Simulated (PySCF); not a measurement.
## What settings do to a single point of [Tl(OCH3)2]−

The sound run of [Tl(OCH3)2]− (singlet) uses PySCF 2.14.0, RKS PBE, Tl def2-SVP with ECP60, O def2-SVP, C def2-SVP, H def2-SVP; non-relativistic Hamiltonian with scalar-relativistic core potentials where named; density fitting; no spin-orbit coupling, grid (50, 194), threshold 1e-8 Eh and 55 cycles, at the relaxed geometry:

```xyz
11

Tl    0.0000    0.0001   -0.4790
O     1.8028    0.1481    0.9328
C     1.9159    0.0873    2.2913
H     2.9035   -0.3592    2.6383
H     1.8793    1.0943    2.8185
H     1.1327   -0.5261    2.8289
O    -1.8028   -0.1485    0.9327
C    -1.9159   -0.0884    2.2912
H    -2.9035    0.3580    2.6384
H    -1.8793   -1.0956    2.8180
H    -1.1327    0.5248    2.8292
```

There Tl1 has a Mulliken charge of 0.07 e and the dipole about the centre of mass is 3.58 D. Each run below changes one thing and starts from free metal ions and neutral atoms unless it says otherwise; with 55 cycles, smearing, a level shift and second-order steps follow where DIIS fails, and their cycles count. Energy shifts count from the sound run.

| change | outcome | cycles | energy shift (eV) | largest force component (eV/Å) | charge on Tl1 (e) | dipole about the centre of mass (D) |
| --- | --- | --- | --- | --- | --- | --- |
| spin (2S) set to 8, limit 65 cycles | converged | 15 | 20.17 | 3.50 | -1.28 | 4.41 |
| cycle limit 8 | not converged | 8 | – | – | – | – |

Task: One further run converged with energy shift (eV) -0.0347, largest force component (eV/Å) 0.12, charge on Tl1 (e) 0.07, dipole about the centre of mass (D) 3.59. Which change was it?
A. threshold 1e-06
B. grid (30, 86)
C. start from a density of up to 30 smeared cycles (not counted)

Result: B.

Task: And the other changes listed?

Result: 
| change | outcome | cycles | energy shift (eV) | largest force component (eV/Å) | charge on Tl1 (e) | dipole about the centre of mass (D) |
| --- | --- | --- | --- | --- | --- | --- |
| start from a density of up to 30 smeared cycles (not counted) | converged | 9 | 0.0000 | 0.01 | 0.07 | 3.58 |
| threshold 1e-06 | converged | 10 | 0.0000 | 0.00 | 0.07 | 3.58 |

Unsound on purpose, so not properties of the compound: spin (2S) set to 8, limit 65 cycles.

Forces carry noise of the integration grid, about 0.01 to 0.03 eV/Å.

A frequency check found unstable modes (1, the lowest at -33 cm⁻¹), so the relaxed geometry is a saddle point, or these are noise.

Run times: 7 timed runs behind this (inputs of 11 atoms; 1 unconverged or failed) lasted 2.6 to 69 s of wall time each (median 5.3 s), on 2 threads of AMD EPYC 9B14 (Zen 4). The hosts were shared, so the times are rough.
